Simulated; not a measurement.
Species: the molybdenum ion Mo15+. Configuration: [Ar] 3d9. Calculated with a radial shooting solver on a logarithmic mesh with Libxc functionals: scalar-relativistic Kohn-Sham, r2SCAN, spin-unpolarised, spherical densities, finite nucleus; meta-GGA in the generalised Kohn-Sham scheme; Fermi nuclear charge, rms radius 4.4091 fm.

Unscreened Slater integrals over Kohn-Sham orbitals (hartree). Empty in this configuration: 4s.

integral      value
F0(3d,3d)    2.2935
F2(3d,3d)    1.1436
F4(3d,3d)   0.72975
F0(3d,3p)    2.2011
F2(3d,3p)    1.0691
G1(3d,3p)    1.2355
G3(3d,3p)   0.79206
F0(3d,3s)    2.1957
G2(3d,3s)   0.94088
F0(3d,2p)    3.0025
F2(3d,2p)   0.76961
G1(3d,2p)   0.65727
G3(3d,2p)   0.37611
F0(3d,4s)    1.2232
G2(3d,4s)   0.11637
F0(3p,3p)    2.1481
F2(3p,3p)    1.0852
F0(3p,3s)    2.1421
G1(3p,3s)    1.4130
F0(3p,2p)    2.8788
F2(3p,2p)   0.64637
G0(3p,2p)   0.25289
G2(3p,2p)   0.27192
F0(3p,4s)    1.2124
G1(3p,4s)   0.11540
F0(3s,3s)    2.1396
F0(3s,2p)    2.8271
G1(3s,2p)   0.25612
F0(3s,4s)    1.2114
G0(3s,4s)  0.086437
F0(2p,2p)    6.8197
F2(2p,2p)    3.2306
F0(2p,4s)    1.3669
G1(2p,4s)  0.058701
F0(4s,4s)   0.97296

Derived for the open shells (J is the average intra-shell exchange parameter used in DFT+U). 3d: Racah B = F2/49 - 5 F4/441 = 0.01506 hartree, C = 35 F4/441 = 0.05792 hartree, C/B = 3.84, F4/F2 = 0.638, J = (F2 + F4)/14 = 0.1338 hartree.

Run time: the run behind this took 0.07 s (wall time) on one thread of Arm Neoverse V2. The host was shared with other jobs, which can slow a run.
